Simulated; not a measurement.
Trial structure: FH3O2Si2, drawn as O=[SiH]O[SiH2]F.

```xyz
8

Si     1.4724    -0.7358    -0.4400
O     -0.2311    -0.5833    -0.7548
Si    -1.2242     0.4493     0.2299
F     -0.6805     2.0412     0.1082
O      2.1358     0.0590     0.7426
H      2.2956    -1.6141    -1.2842
H     -1.1505     0.0109     1.6318
H     -2.6174     0.3727    -0.2336
```
Charge 0, spin multiplicity 1.

Method: PBE0/def2-TZVP, restricted.

After 33 energy evaluations the energy has fallen by 17.3 kcal/mol and the intended bonds are there. The end point (C1): very flat minimum (lowest mode 16 cm⁻¹; its symmetry is not resolved).

Final geometry:
```xyz
8

Si     1.5527    -0.7207    -0.3112
O      0.0177    -0.2746    -0.5043
Si    -1.2262     0.5044     0.2378
F     -1.1182     2.0448    -0.1343
O      2.3964    -0.5809     0.9334
H      1.9808    -1.3127    -1.5886
H     -1.1262     0.3652     1.7019
H     -2.4769    -0.0254    -0.3347
```

Another start of this set ends 40.5 kcal/mol lower at this level (F[SiH]1O[SiH2]O1; Cs). Bonds are judged by distance (1.2 times the sum of covalent radii, 1.32 for bridging hydrogen, 1.5 where pieces are held stiffly; atoms across a flat four-ring of two O, N, S or halogen bridges, and doubly bridged s-block atoms, are not joined).
